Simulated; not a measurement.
Program: an electronic-structure code.

The input (input.yaml):

```yaml
crystal:
  lattice:
    - [11.518769, 0.0, 0.0]
    - [5.759385, 9.975547, 0.0]
    - [0.0, 0.0, 20.868765]
  atoms:
    - { symbol: H, position: [0.1111111, 0.1111111, 0.0479185] }
    - { symbol: H, position: [0.4444444, 0.1111111, 0.0479185] }
    - { symbol: H, position: [0.7777778, 0.1111111, 0.0479185] }
    - { symbol: H, position: [0.1111111, 0.4444444, 0.0479185] }
    - { symbol: H, position: [0.4444444, 0.4444444, 0.0479185] }
    - { symbol: H, position: [0.7777778, 0.4444444, 0.0479185] }
    - { symbol: H, position: [0.1111111, 0.7777778, 0.0479185] }
    - { symbol: H, position: [0.4444444, 0.7777778, 0.0479185] }
    - { symbol: H, position: [0.7777778, 0.7777778, 0.0479185] }
    - { symbol: Si, position: [0.1111111, 0.1111111, 0.1197963] }
    - { symbol: Si, position: [0.4444444, 0.1111111, 0.1197963] }
    - { symbol: Si, position: [0.7777778, 0.1111111, 0.1197963] }
    - { symbol: Si, position: [0.1111111, 0.4444444, 0.1197963] }
    - { symbol: Si, position: [0.4444444, 0.4444444, 0.1197963] }
    - { symbol: Si, position: [0.7777778, 0.4444444, 0.1197963] }
    - { symbol: Si, position: [0.1111111, 0.7777778, 0.1197963] }
    - { symbol: Si, position: [0.4444444, 0.7777778, 0.1197963] }
    - { symbol: Si, position: [0.7777778, 0.7777778, 0.1197963] }
    - { symbol: Si, position: [-0.1111111, 0.2222222, 0.1573525] }
    - { symbol: Si, position: [0.2222222, 0.2222222, 0.1573525] }
    - { symbol: Si, position: [0.5555556, 0.2222222, 0.1573525] }
    - { symbol: Si, position: [-0.1111111, 0.5555556, 0.1573525] }
    - { symbol: Si, position: [0.2222222, 0.5555556, 0.1573525] }
    - { symbol: Si, position: [0.5555556, 0.5555556, 0.1573525] }
    - { symbol: Si, position: [-0.1111111, 0.8888889, 0.1573525] }
    - { symbol: Si, position: [0.2222222, 0.8888889, 0.1573525] }
    - { symbol: Si, position: [0.5555556, 0.8888889, 0.1573525] }
    - { symbol: Si, position: [-0.1111111, 0.2222222, 0.2700213] }
    - { symbol: Si, position: [0.2222222, 0.2222222, 0.2700213] }
    - { symbol: Si, position: [0.5555556, 0.2222222, 0.2700213] }
    - { symbol: Si, position: [-0.1111111, 0.5555556, 0.2700213] }
    - { symbol: Si, position: [0.2222222, 0.5555556, 0.2700213] }
    - { symbol: Si, position: [0.5555556, 0.5555556, 0.2700213] }
    - { symbol: Si, position: [-0.1111111, 0.8888889, 0.2700213] }
    - { symbol: Si, position: [0.2222222, 0.8888889, 0.2700213] }
    - { symbol: Si, position: [0.5555556, 0.8888889, 0.2700213] }
    - { symbol: Si, position: [0.0, 0.0, 0.3075776] }
    - { symbol: Si, position: [0.3333333, 0.0, 0.3075776] }
    - { symbol: Si, position: [0.6666667, 0.0, 0.3075776] }
    - { symbol: Si, position: [0.0, 0.3333333, 0.3075776] }
    - { symbol: Si, position: [0.3333333, 0.3333333, 0.3075776] }
    - { symbol: Si, position: [0.6666667, 0.3333333, 0.3075776] }
    - { symbol: Si, position: [0.0, 0.6666667, 0.3075776] }
    - { symbol: Si, position: [0.3333333, 0.6666667, 0.3075776] }
    - { symbol: Si, position: [0.6666667, 0.6666667, 0.3075776] }
    - { symbol: H, position: [0.3333333, 0.0, 0.3770594] }
    - { symbol: H, position: [0.6666667, 0.0, 0.3770594] }
    - { symbol: H, position: [0.0, 0.3333333, 0.3770594] }
    - { symbol: H, position: [0.3333333, 0.3333333, 0.3770594] }
    - { symbol: H, position: [0.6666667, 0.3333333, 0.3770594] }
    - { symbol: H, position: [0.0, 0.6666667, 0.3770594] }
    - { symbol: H, position: [0.3333333, 0.6666667, 0.3770594] }
    - { symbol: H, position: [0.6666667, 0.6666667, 0.3770594] }
    - { symbol: Al, position: [0.4910724, 0.3366731, 0.493938], spin: 1.0 }
    - { symbol: Cl, position: [0.597593, 0.1291905, 0.5088167] }
    - { symbol: Cl, position: [0.59203, 0.4431935, 0.5088167] }
    - { symbol: Cl, position: [0.2835944, 0.4376352, 0.5088167] }
magnetization:
  spin_polarized: true
basis:
  ecutwfc: 420.0
kpoints:
  mp_grid: { grid: [1, 1, 1] }
hamiltonian:
  xc: pbe
  dispersion: d3bj
  pseudopotentials: { kind: paw, paw: { folder: soft_1 } }
scf:
  occupations: { method: fermi_dirac, width: 0.02 }
  lower_state_search: "off"
  max_iter: 87
md:
  timestep: -0.5
  n_steps: 25
  ensemble: nve
  initial_velocities: zero
  seed: 465589
  initial_site_velocities:
    - { site: 53, velocity: [0.018401, 0.0, -0.050557] }
    - { site: 54, velocity: [0.018401, 0.0, -0.050557] }
    - { site: 55, velocity: [0.018401, 0.0, -0.050557] }
    - { site: 56, velocity: [0.018401, 0.0, -0.050557] }
  constraints:
    - { sites: [0, 1, 2, 3, 4, 5, 6, 7, 8, 9, 10, 11, 12, 13, 14, 15, 16, 17] }
```

Run as:

```bash
$ dft run input.yaml --threads 4 --pin off --max-ram 10240MiB --backend cpu --events-out ev --progress --plain --runs-dir out
```

**Question.** What happens when this is run?

**Answer.** The program refused the input.

```
Error: invalid value for `md.timestep`: must be finite and > 0; got -0.5 fs
```

The PBE-D3(BJ) dynamics run behind this (57 atoms in its input) lasted 0.03 s of wall time on 4 threads of Arm Neoverse V1. The host was shared, so the time is rough. The program was a development build.
